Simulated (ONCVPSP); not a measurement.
## Pd: ONCV pseudisation with PBEsol, fully relativistic reference atom.

Input for ONCVPSP 4.0.1:

```
# ATOM AND REFERENCE CONFIGURATION
# atsym  z   nc   nv     iexc    psfile
  Pd 46.00    8    1  -116133      upf
#
#   n    l    f
    1    0    2.00
    2    0    2.00
    2    1    6.00
    3    0    2.00
    3    1    6.00
    3    2   10.00
    4    0    2.00
    4    1    6.00
    4    2    8.00
#
# PSEUDOPOTENTIAL AND OPTIMIZATION
# lmax
    2
#
#   l,   rc,      ep,       ncon, nbas, qcut
    0    1.30    0.20    4    9    4.90
    1    1.40    0.31    4    8    6.90
    2    1.45    0.00    3    8   10.00
#
# LOCAL POTENTIAL
# lloc, lpopt,  rc(5),   dvloc0
    4    5    0.95    6.00
#
# VANDERBILT-KLEINMAN-BYLANDER PROJECTORs
# l, nproj, debl
    0    2    1.80
    1    2    0.70
    2    2    3.80
#
# MODEL CORE CHARGE
# icmod, fcfact, rcfact
    3    1.50    1.55
#
# LOG DERIVATIVE ANALYSIS
# epsh1, epsh2, depsh
   -3.00    5.00    0.02
#
# OUTPUT GRID
# rlmax, drl
    6.00    0.01
#
# TEST CONFIGURATIONS
# ncnf
    4
# nvcnf
#   n    l    f
    1
    4    2   10.00
#
    1
    4    2    9.00
#
    1
    4    2    7.00
#
    2
    4    2    9.00
    5    0    1.00
#
```

Command:

```bash
oncvpspr.x < Pd.dat > Pd.out
```

Resulting log (shortened: citation, most of the input echo, consistency checks and plot data are left out):

```
ONCVPSP  (Optimized Norm-Conservinng Vanderbilt PSeudopotential)
relativistic version 4.0.1

#   n    l    f        energy (Ha)
    1    0    2.00    -8.8802172D+02
    2    0    2.00    -1.3042927D+02
    2    1    6.00    -1.1521419D+02    -1.2106684D+02
    3    0    2.00    -2.4272624D+01
    3    1    6.00    -1.9557700D+01    -2.0577987D+01
    3    2   10.00    -1.2807250D+01    -1.3010775D+01
    4    0    2.00    -4.0544568D+00
    4    1    6.00    -2.7409739D+00    -2.9074106D+00
    4    2    8.00    -9.9610234D-01    -1.0155268D+00

Reference configufation results
  iterations    23
  all-electron total energy (Ha)   -5.04338015D+03

Begin loop to  construct optimized pseudo wave functions
and semi-local pseudopoentials for all angular momenta

   Wellstate for l =  0  n =  6 kap= -1
     eigenvalue =   0.2000
     asymptotic potential =   0.7000
     half-point radius =  3.6604

   Wellstate for l =  0  n =  7 kap= -1
     eigenvalue =   2.0000
     asymptotic potential =   2.5000
     half-point radius =  3.3615

Calculating optimized projector #   1

 for l=   0

    Fraction of norm inside rc  0.029066
    Optimizing pswf for qcut=   4.91 a_B^-1,  ecut=  12.08 Ha
    Residual kinetic energy error=  1.80D-01 Ha
 ERROR pspot:  first pseudo wave function has node,          program will stop
 ERROR pspot: try changing psp parameters for this l
```

The run stopped because the optimised pseudo-wave of the first projector has a node, so the radial equation cannot be inverted for a potential.

The run took about 0.52 s on one core of a shared server CPU.
